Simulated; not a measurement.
`C=CB(F)CC` and `CCB(F)CC` differ in one atom or group.

PBE0-D4/def2-TZVP geometries, multiplicity 1. Each molecule was computed in one conformer, which needn't be the lowest.

| property | `C=CB(F)CC` |
| --- | --- |
| HOMO–LUMO gap (PBE0/def2-TZVPP) / eV | 6.81 |
| LUMO energy (ωB97M-V/def2-TZVPP) / eV | 0.64 |
| size of the dipole moment (B3LYP/def2-TZVPP) / D | 1.20 |
| HOMO–LUMO gap (B3LYP/def2-TZVPP) / eV | 6.35 |
| size of the dipole moment (ωB97M-V/def2-TZVPP) / D | 1.16 |
| LUMO energy (PBE/def2-TZVPP) / eV | -2.42 |

(1) What does the change do to each property? (Best estimate.)

Answers

(1) The calculation gave: 
```csv
property,`CCB(F)CC`,shift
HOMO–LUMO gap (PBE0/def2-TZVPP) / eV,8.26,1.45
LUMO energy (ωB97M-V/def2-TZVPP) / eV,1.97,1.33
size of the dipole moment (B3LYP/def2-TZVPP) / D,1.32,0.12
HOMO–LUMO gap (B3LYP/def2-TZVPP) / eV,7.81,1.46
size of the dipole moment (ωB97M-V/def2-TZVPP) / D,1.30,0.14
LUMO energy (PBE/def2-TZVPP) / eV,-0.92,1.50
```

With PBE0 the HOMO rises by 0.12 eV and the LUMO rises by 1.57 eV, so the gap widens by about 1.45 eV. PBE moves the HOMO by 0.21 eV and ωB97M-V by 0.07 eV. Dipoles are sizes alone; their direction can turn.

B3LYP here is the variant with VWN-RPA as its local correlation; programs differ in this.

Positive LUMOs are unbound, so they and the gaps depend on the basis.

Wall times of runs on species here (14 to 16 atoms): PBE0-D4/def2-TZVPP single point (2 runs), 3.3 to 4 s each; B97M-V/def2-TZVPP single point, 7 s; wB97M-V/def2-TZVPP single point (2 runs), 11 to 16 s each; PBE0-D4/def2-TZVP relaxation (2 runs), 2.5 to 2.6 min each; PBE0-D4/def2-TZVP vibrational analysis, 3.4 min. They ran on 4 threads of Arm Neoverse V1 or Intel Xeon 6975P-C. The hosts were shared, and the program was a development build.
